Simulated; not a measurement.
C10H24F2N6Zr⁺, that is cis-ZrF2(guanMe)2 with one electron fewer. Charge 1, multiplicity 2. Geometry PBE-D4/def2-SVP, that of the neutral singlet; atoms count from 1.

```xyz
43

Zr    1.862   -0.229   -0.139
F     3.164   -1.153    0.986
F     3.170    0.372   -1.458
N     0.517    0.433    1.551
C    -0.594   -0.173    2.249
C     0.579    1.736    1.219
N    -0.080    2.741    1.903
C    -0.288    2.675    3.337
C    -0.567    3.930    1.228
N     1.356    1.941    0.135
C     2.068    3.171   -0.140
H    -1.552    0.372    2.086
H    -0.438   -0.246    3.350
H    -0.723   -1.211    1.879
H     0.317    1.856    3.766
H     0.046    3.625    3.810
H    -1.354    2.514    3.615
H    -0.555    3.773    0.135
H     0.031    4.840    1.463
H    -1.619    4.128    1.532
H     3.008    2.926   -0.675
H     1.502    3.870   -0.798
H     2.333    3.729    0.787
N     0.809   -2.207   -0.294
C     1.231   -3.578   -0.097
C    -0.042   -1.803   -1.259
N    -1.018   -2.606   -1.821
C    -1.677   -3.649   -1.060
C    -1.406   -2.469   -3.212
N     0.168   -0.519   -1.605
C    -0.849    0.351   -2.150
H     1.215   -4.171   -1.040
H     0.613   -4.127    0.650
H     2.269   -3.578    0.292
H    -1.471   -3.517    0.017
H    -2.778   -3.580   -1.205
H    -1.360   -4.675   -1.358
H    -0.688   -1.816   -3.739
H    -2.430   -2.049   -3.338
H    -1.385   -3.465   -3.708
H    -0.668    1.383   -1.786
H    -0.840    0.400   -3.263
H    -1.879    0.053   -1.841
```

In the def2 sets Zr takes a core potential; there is no spin–orbit coupling. Single mean-field runs in def2-TZVP are fitted with def2-universal-jkfit.

Estimate the Mulliken populations of the heavy atoms from the PBE0/def2-TZVP orbitals of the program.


```tsv
atom	charge (e)	spin (α − β)	d electrons
Zr1	1.42	-0.06	1.76
F2	-0.46	0.00	–
F3	-0.46	0.00	–
N4	-0.37	0.30	–
C5	-0.33	-0.01	–
C6	0.45	-0.06	–
N7	-0.07	-0.01	–
C8	-0.34	0.00	–
C9	-0.34	0.00	–
N10	-0.43	0.25	–
C11	-0.33	-0.01	–
N24	-0.43	0.25	–
C25	-0.33	-0.01	–
C26	0.45	-0.06	–
N27	-0.07	-0.01	–
C28	-0.34	0.00	–
C29	-0.34	0.00	–
N30	-0.37	0.30	–
C31	-0.33	-0.01	–
```
Mulliken values depend strongly on the basis.

Where does the spin sit?

Summed by element: Zr -0.06, F 0.00, N 1.08, C -0.17, H 0.15, of 1 unpaired in all. Largest on single atoms: N30 0.30, N4 0.30, N24 0.25.

And the Mayer bond orders between heavy atoms (over 0.3)?

Zr1–F2 0.93 (1.95 Å); Zr1–F3 0.93 (1.95 Å); Zr1–N4 0.58 (2.26 Å); Zr1–N10 0.56 (2.25 Å); Zr1–N24 0.56 (2.25 Å); Zr1–N30 0.58 (2.26 Å); N4–C5 0.97 (1.45 Å); N4–C6 1.13 (1.35 Å); C6–N7 1.31 (1.38 Å); C6–N10 1.14 (1.35 Å); N7–C8 0.92 (1.45 Å); N7–C9 0.92 (1.45 Å); N10–C11 0.96 (1.45 Å); N24–C25 0.96 (1.45 Å); N24–C26 1.14 (1.35 Å); C26–N27 1.31 (1.38 Å); C26–N30 1.13 (1.35 Å); N27–C28 0.92 (1.45 Å); N27–C29 0.92 (1.45 Å); N30–C31 0.97 (1.45 Å).
